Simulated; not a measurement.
Reaction (ligand exchange at a B–C bond): `NBCCN` + H₂S → `NBS` + `CCN`

Gas-phase electronic energies from the program, PBE0-D4/def2-TZVP geometries. CBS: MP2 limit from def2 TZ/QZ plus the TZ coupled-cluster correction, frozen cores. This one scheme is used for every species. DFT in def2-TZVPP. B3LYP here is the variant with VWN-RPA as its local correlation; programs differ in this. One conformer a species, not always the lowest.

| level | ΔE (kJ/mol) | difference from CCSD(T)/CBS |
| --- | --- | --- |
| PBE-D4 | -73.1 | -5.4 |
| r2SCAN-D4 | -74.1 | -6.4 |
| B3LYP-D4 | -69.9 | -2.2 |
| ωB97X-V | -68.2 | -0.5 |
| B2PLYP | -71.9 | -4.2 |
| PBE | -75.6 | -7.9 |
| B3LYP | -73.4 | -5.7 |
| HF/def2-TZVPP | -71.4 | -3.7 |
| MP2/def2-TZVPP | -69.5 | -1.8 |
| CCSD(T)/def2-TZVPP | -66.1 | 1.6 |
| HF/def2-QZVPP | -71.1 | -3.4 |
| MP2/def2-QZVPP | -70.3 | -2.6 |
| SCS-MP2/def2-QZVPP | -69.3 | -1.6 |
| HF/CBS(def2) | -71.0 | -3.3 |
| MP2/CBS(def2) | -71.1 | -3.4 |
| CCSD/CBS(def2) | -66.9 | 0.8 |
| CCSD(T)/CBS | -67.7 | 0 |

Largest T1 diagnostic among the species: 0.012.

The D4 term adds +3.5 kJ/mol with B3LYP and +2.4 kJ/mol with PBE0; it sums over pairs of atoms, weighted by their polarisabilities, and B3LYP, whose exchange is more repulsive, gets the larger term.

CCSD(T)/CBS has its own doubt, a few kJ/mol and more with outer-core shells, so smaller differences from it don't rank the levels.

Wall times of runs on species here (3 to 14 atoms): PBE-D4/def2-TZVPP single point (4 runs), 0.2 to 2 s each on 2 to 4 threads; PBE0-D4/def2-TZVP vibrational analysis (3 runs), 2.9 to 53 s each on 2 threads. The processor was Intel Xeon Platinum 8581C (where recorded). Some hosts were shared, and the program was a development build.
